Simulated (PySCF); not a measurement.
C5H9ClO2.
Structure used (PBE0-D3(BJ)/def2-SVP), in Å, numbered top down from 1:
```xyz
17
C5H9ClO2 angstrom
C     -1.9485   -0.2096    0.6218
C     -0.5367    0.2938    0.4630
O     -0.5438    1.6182   -0.0240
C      0.6928    1.7903   -0.6307
O      0.9997    0.5770   -1.2687
C      0.3076   -0.4449   -0.5970
C      1.2511   -1.4990   -0.0577
Cl     2.4265   -0.8390    1.1153
H     -1.9509   -1.2593    0.9526
H     -2.4878    0.3857    1.3719
H     -2.4884   -0.1355   -0.3341
H     -0.0013    0.2566    1.4323
H      0.6221    2.5954   -1.3781
H      1.4783    2.0314    0.1165
H     -0.3593   -0.9590   -1.3179
H      1.8337   -1.9368   -0.8787
H      0.6901   -2.3002    0.4455
```

All values: CAM-B3LYP/def2-SVPD (PySCF, non-relativistic), on one gas-phase PBE0-D3(BJ)/def2-SVP geometry that isn't relaxed in the solvent. The solvent is an IEF-PCM continuum (van der Waals radii × 1.2), and excitations are vertical TDDFT with non-equilibrium linear response and a frozen core. The model holds no explicit solvent molecules, cavitation or dispersion.

```
run  E − E(gas) (kcal/mol)  HOMO (eV)  HOMO–LUMO gap (eV)  dipole (D)  lowest singlet (eV)  static polarisability (au)
gas                   0.00      -9.06               10.24        2.05                 7.28                        79.0
  P                  -5.55      -9.04               10.34        2.78                 7.33                       101.1
  Q                  -4.60      -9.03               10.34        2.64                 7.32                        96.8
```

Task: The runs were made in chloroform and dichloromethane. Which run belongs to which solvent?

Result: P = dichloromethane, Q = chloroform. The dielectric constants are 4.711 (chloroform), 8.93 (dichloromethane), and the energy falls further as ε rises. The optical constants n² used for the excitations are 2.09, 2.03 in the same order. In this model the ground state sees the solvent through ε alone.

Task: How constant is the ratio of the lowering to (ε − 1)/(2ε + 1)?

Result: 
```
        solvent  (ε − 1)/(2ε + 1)  E − E(gas) (kcal/mol)  ratio (kcal/mol)  polarisation term (kcal/mol)
     chloroform             0.356                  -4.60             -12.9                         -5.16
dichloromethane             0.420                  -5.55             -13.2                         -6.39
```

The ratio changes by +2.2 % in size from chloroform to dichloromethane. The polarisation term is half the interaction of the solute with the induced surface charges.

Time and hardware: 3 timed runs behind this (TDDFT CAM-B3LYP/def2-SVPD; inputs of 17 atoms) took 2.2 to 3.1 min of wall time each, on one thread of Intel Xeon at 2.5 GHz. The hosts were shared with other jobs.
